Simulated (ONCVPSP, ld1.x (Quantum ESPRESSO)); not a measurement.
**Hardness and transferability of assorted potentials**

Generated with ld1.x 7.5 (TM, RRKJ, ultrasoft, PAW), atompaw 4.2 or ONCVPSP 4.0.1. The cutoff is in Ry: for ld1.x and atompaw files where the sum of valence levels is converged to 10 mRy in a Bessel basis, for ONCV files where the hardest occupied wave has 1 mHa per electron of residual kinetic energy. The error is the largest all-electron minus pseudo excitation energy over each file’s own test configurations (ionisations up to +4, promotions, holes and added fractions of an electron), all of which were solved. The labels leave out finer settings (local radius, basis sizes, second energies), which also bear on the numbers. Spin-polarised tests are not counted. The rows are a selection from randomly drawn settings: files with unsolved tests, undetermined cutoffs or missed reference levels are left out.

A true bound ghost makes a file unfit for plane-wave use even where its test errors are small: the radial tests pick states by their node count and pass the ghost by.

| element | potential | cutoff (Ry) | largest error (meV) | bound ghosts |
| --- | --- | --- | --- | --- |
| O | ONCV, revPBE, scalar-relativistic, rc 0.75/2.20/1.85 (spd), local s, core correction yes, reference 2s2 2p4, qcut 10.6/7.6/4.9, projectors 0/2/2 | 88 | +2966 | none |
| F | ONCV, PBEsol, scalar-relativistic, rc 0.80/1.00/0.80 (spd), local smoothed, core correction yes, reference 2s1.75 2p5.25, qcut 6.3/15.3/12.9, projectors 1/2/2 | 386 | +73 | none |
| Ar | ONCV, LDA (Perdew-Wang 92), scalar-relativistic, rc 0.55/0.55/0.40 (spd), local smoothed, core correction yes, reference 2s2 2p6 3s2 3p6, qcut 21.2/22.5/21.3, projectors 2/3/1 | 456 | +12 | none |
| Ru | ONCV, revPBE, scalar-relativistic, rc 1.90/1.05/1.35 (spd), local smoothed, core correction yes, reference 4s2 4p6 4d7 5s1, qcut 6.3/8.9/6, projectors 3/3/2 | 96 | -7.0 | p |
| Sn | ONCV, PW91, scalar-relativistic, rc 1.90/2.25/1.35 (spd), local smoothed, core correction yes, reference 4d10 5s1.5 5p2.5, qcut 3.1/3.8/12.3, projectors 1/2/3 | 89 | -9.9 | s |
| Au | ONCV, LDA (Perdew-Zunger), fully relativistic, rc 1.50/1.60/2.35 (spd), local smoothed, core correction no, reference 5s2 5p6 5d10 6s1, qcut 8.4/7.4/5.5, projectors 2/2/2 | 59 | +48 | none |
| Po | ONCV, PW91, scalar-relativistic, rc 1.40/1.30/1.80 (spd), local smoothed, core correction yes, reference 5s2 5p6 5d10 6s2 6p2, qcut 8.8/8.4/9.1, projectors 3/3/2 | 62 | -13 | none |

Fill in the row for Ni: ONCV, PBE, scalar-relativistic, rc 1.15/0.85/1.60 (spd), local smoothed, core correction no, reference 3s2 3p6 3d8 4s1, qcut 11.2/10.1/11.2, projectors 2/1/1.

cutoff 90 Ry, largest error +5.0 meV, bound ghosts: none.

Fill in the row for W: ONCV, LDA (Perdew-Zunger), scalar-relativistic, rc 2.75/2.95/2.35 (spd), local smoothed, core correction no, reference 5d5 6s1, qcut 1.9/2.8/8.1, projectors 2/2/2.

cutoff 31 Ry, largest error +22 meV, bound ghosts: none.

Fill in the row for Pb: TM, PBE, scalar-relativistic, rc 2.05/2.35/1.95 (spd), local smoothed, core correction no, reference 6s2 6p0.5.

cutoff 21 Ry, largest error +408 meV, bound ghosts: d.

Time and hardware: 10 timed runs behind this took 2.2 to 6.4 s of wall time each (median 3.9 s), on one thread (processor not recorded).
